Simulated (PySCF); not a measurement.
## How methods differ on the ionisation energy of U⁷⁹⁺

U⁷⁹⁺ [Ne] 3s2 3p1 (2P) → U⁸⁰⁺ [Ne] 3s2 (1S), as a difference of total energies. Calculation: PySCF 2.14, in an even-tempered Gaussian basis (16 s from 27 bohr⁻², ratio 2.5; 13 p from 36 bohr⁻², ratio 2.5; 4 d from 130 bohr⁻², ratio 2.7; 4 f from 200 bohr⁻², ratio 2.7); the spin-free X2C one-electron Hamiltonian (Gaussian nucleus). Correlated levels: outer shells: 1s2 frozen; virtual orbitals above 40 to 60 times the deepest correlated orbital energy dropped. The calculations carry no spin-orbit coupling.

```json
{"method": "UHF", "ionisation energy (eV)": "10861.1"}
{"method": "MP2 (outer shells)", "ionisation energy (eV)": "10862.0"}
{"method": "SCS-MP2 (outer shells)", "ionisation energy (eV)": "10861.9"}
{"method": "CCSD (outer shells)", "ionisation energy (eV)": "10862.0"}
{"method": "CCSD(T) (outer shells)", "ionisation energy (eV)": "10862.0"}
```

A first-order spin-orbit estimate (lowest level to lowest level, LS coupling) adds 621.7 eV.

Breit and QED terms and the two-electron picture change are absent.

First order in ζ underestimates the shift of j = l − 1/2 levels at high Z.

For comparison: 11600 ± 140 eV (theoretical estimate listed by NIST; NIST Atomic Spectra Database, ionization energies).
